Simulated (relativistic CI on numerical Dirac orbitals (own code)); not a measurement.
Radial Dirac CI calculation of Rb XVIII.

Command:

```sh
python run_levels.py task.json out
```

Input:

```
atom Rb  Z=37  charge=17  electrons=20
nucleus A=85  rms_radius_fm=5.4647
hamiltonian dirac-coulomb  breit=on  qed=on  c_scale=1
orbitals kli  potential=per-configuration
slater_scale 1
correlation none
mixing on
grid step=0.0125 r_max=5.9
scf mixing=0.4 start=green max_iterations=20 tolerance=2e-08 node_fill=0.05
configurations
  [Ar] 3d2
  [Ne] 3s2 3p5 3d3
  [Ne] 3s 3p6 3d3
end
```

Output:

```
SCF 1: [Ar] 3d2
 iter      energy (Ha)   residual   last orbital (Ha)
    1     -2796.086082   3.76e+00    -39.35070
    2     -2819.636095   2.06e+00    -31.50156
    3     -2829.300572   9.21e-02    -23.84555
    4     -2829.319794   6.19e-02    -24.13112
    5     -2829.327908   1.43e-03    -23.90370
    6     -2829.327919   7.92e-04    -23.90054
    7     -2829.327922   8.61e-06    -23.89640
    8     -2829.327922   6.04e-07    -23.89643
    9     -2829.327922   3.00e-07    -23.89644
   10     -2829.327922   6.80e-10    -23.89643
SCF 2: [Ne] 3s2 3p5 3d3
 iter      energy (Ha)   residual   last orbital (Ha)
    1     -2790.770953   3.80e+00    -39.35070
    2     -2815.176301   2.07e+00    -31.39619
    3     -2825.093918   9.98e-02    -23.68988
    4     -2825.120887   5.93e-02    -23.98869
    5     -2825.128022   1.87e-03    -23.76013
    6     -2825.128037   3.18e-04    -23.75257
    7     -2825.128036   1.60e-05    -23.75080
    8     -2825.128037   5.27e-07    -23.75087
    9     -2825.128037   2.16e-07    -23.75088
   10     -2825.128037   1.39e-09    -23.75088
SCF 3: [Ne] 3s 3p6 3d3
 iter      energy (Ha)   residual   last orbital (Ha)
    1     -2786.903800   3.81e+00    -39.35070
    2     -2811.896422   2.08e+00    -31.37972
    3     -2821.973513   9.90e-02    -23.71076
    4     -2822.002310   6.25e-02    -24.00989
    5     -2822.009918   1.63e-03    -23.77204
    6     -2822.009923   7.13e-04    -23.76752
    7     -2822.009921   2.66e-05    -23.76391
    8     -2822.009921   1.73e-07    -23.76380
    9     -2822.009921   4.14e-07    -23.76380
   10     -2822.009921   7.63e-10    -23.76380
orbital energies (Ha): 2s -96.9824  2p1/2 -90.2351  2p3/2 -87.9874  3s -30.7223  3p1/2 -28.3193  3p3/2 -27.8846  3d3/2 -23.9847  3d5/2 -23.8964
configuration averages (Ha): Dirac-Coulomb, Breit, QED
  3s2 3p6 3d2                  -2829.327922    1.537864    1.053405
  3s2 3p5 3d3                  -2825.128037    1.525062    1.052994
  3s 3p6 3d3                   -2822.009921    1.528348    1.042597
levels: no., configuration, term, J, E (cm-1), weight
   1 3s2 3p6 3d2            3F   2                0.0  0.96
   2 3s2 3p6 3d2            3F   3            12612.2  1.00
   3 3s2 3p6 3d2            3F   4            25341.2  0.98
   4 3s2 3p6 3d2            1D   2            49367.7  0.64
   5 3s2 3p6 3d2            3P   0            51268.0  0.98
   6 3s2 3p6 3d2            3P   1            57148.2  1.00
   7 3s2 3p6 3d2            3P   2            70562.9  0.67
   8 3s2 3p6 3d2            1G   4            77709.5  0.98
   9 3s2 3p6 3d2            1S   0           174067.5  0.98
  10 3s2 3p5 3d3            5D*  2           777670.8  0.58
  11 3s2 3p5 3d3            5D*  1           779204.5  0.75
  12 3s2 3p5 3d3            5D*  3           779674.3  0.50
  13 3s2 3p5 3d3            5D*  0           782090.1  0.98
  14 3s2 3p5 3d3            5S*  2           785202.4  0.92
lowest total energy -2826.949737 Ha
end: converged
```

Against the reference input this run has: iteration limit 20, nuclear radius 5.4647 fm. The reference run ends at -2826.967480 Ha with Breit and QED terms. With a changed speed of light or nuclear radius the levels are not those of the real ion, and the QED model is not rescaled.
